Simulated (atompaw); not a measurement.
PBE PAW (atompaw) dataset for phosphorus (P), scalar-relativistic all-electron reference.

phosphorus (P), PAW, made with atompaw 4.2.0.5 (PBE, scalar-relativistic). Core [Ne], reference 3s2 3p3. Waves: 3s (bound): rc 1.15 bohr; 3s channel at 1 Ry: rc 2.30 bohr; 3p (bound): rc 2.30 bohr; 3p channel at 0.95 Ry: rc 2.30 bohr; 3d channel at 0.45 Ry: rc 2.05 bohr; 3d channel at 2.05 Ry: rc 2.30 bohr. Local part: bessel scheme, radius 1.75 bohr. Core correction: smooth core density matched at 1.30 bohr. Augmentation charge: gaussian compensation charge, radius 1.90 bohr; PAW radius 2.30 bohr; waves and projectors: custom polynom2 7 10 vanderbiltortho.

Question: Is a potential produced?

Answer: No. atompaw 4.2.0.5 stopped with "atompaw: The overlap operator has at least one negative eigenvalue!": the overlap operator built from these waves and projectors is not positive definite.

Timing: the atompaw run behind this lasted 3.2 s of wall time on one thread (processor not recorded).
